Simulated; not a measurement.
Start from `FC([SiH3])Br` and change one atom or group to get `BC(F)Br`.

PBE0-D4/def2-TZVP geometries, multiplicity 1.  `BC(F)Br` holds a close contact that its SMILES doesn't draw: Br···B 2.28 Å.

Scalar relativity is left out up to krypton. Spin–orbit coupling is left out; it splits and shifts lone-pair levels of the heavy atoms by tenths of an eV.

| property | `FC([SiH3])Br` |
| --- | --- |
| HOMO energy (B3LYP/def2-TZVPP) / eV | -7.81 |
| HOMO–LUMO gap (B3LYP/def2-TZVPP) / eV | 6.94 |
| LUMO energy (PBE0/def2-TZVPP) / eV | -0.61 |
| HOMO energy (ωB97M-V/def2-TZVPP) / eV | -10.28 |
| HOMO energy (PBE0/def2-TZVPP) / eV | -8.04 |
| HOMO–LUMO gap (PBE/def2-TZVPP) / eV | 5.16 |

Problem. Give the same properties after the change, and the shifts. (Estimate.)

Solution. The calculation gave: 
| property | `BC(F)Br` | shift |
| --- | --- | --- |
| HOMO energy (B3LYP/def2-TZVPP) / eV | -8.44 | -0.63 |
| HOMO–LUMO gap (B3LYP/def2-TZVPP) / eV | 6.78 | -0.16 |
| LUMO energy (PBE0/def2-TZVPP) / eV | -1.38 | -0.77 |
| HOMO energy (ωB97M-V/def2-TZVPP) / eV | -10.95 | -0.67 |
| HOMO energy (PBE0/def2-TZVPP) / eV | -8.69 | -0.65 |
| HOMO–LUMO gap (PBE/def2-TZVPP) / eV | 4.97 | -0.19 |

With PBE0 the HOMO falls by 0.65 eV and the LUMO falls by 0.77 eV, so the gap narrows by about 0.12 eV. PBE moves the HOMO by -0.61 eV and ωB97M-V by -0.67 eV.

B3LYP here is the variant with VWN-RPA as its local correlation; programs differ in this.

Positive LUMOs are unbound, so they and the gaps depend on the basis.

Wall-clock times of runs on species here (7 to 8 atoms): PBE0-D4/def2-TZVPP single point (2 runs), 2.6 to 3.5 s each on 2 to 4 threads; B97M-V/def2-TZVPP single point, 11 s on 2 threads; wB97M-V/def2-TZVPP single point (2 runs), 9 to 13 s each on 2 to 4 threads; PBE0-D4/def2-TZVP relaxation (2 runs), 22 to 39 s each on 2 to 4 threads; PBE0-D4/def2-TZVP vibrational analysis, 2 min on 2 threads. The processor was Arm Neoverse V1. The hosts were shared with other jobs. The program was a development build.
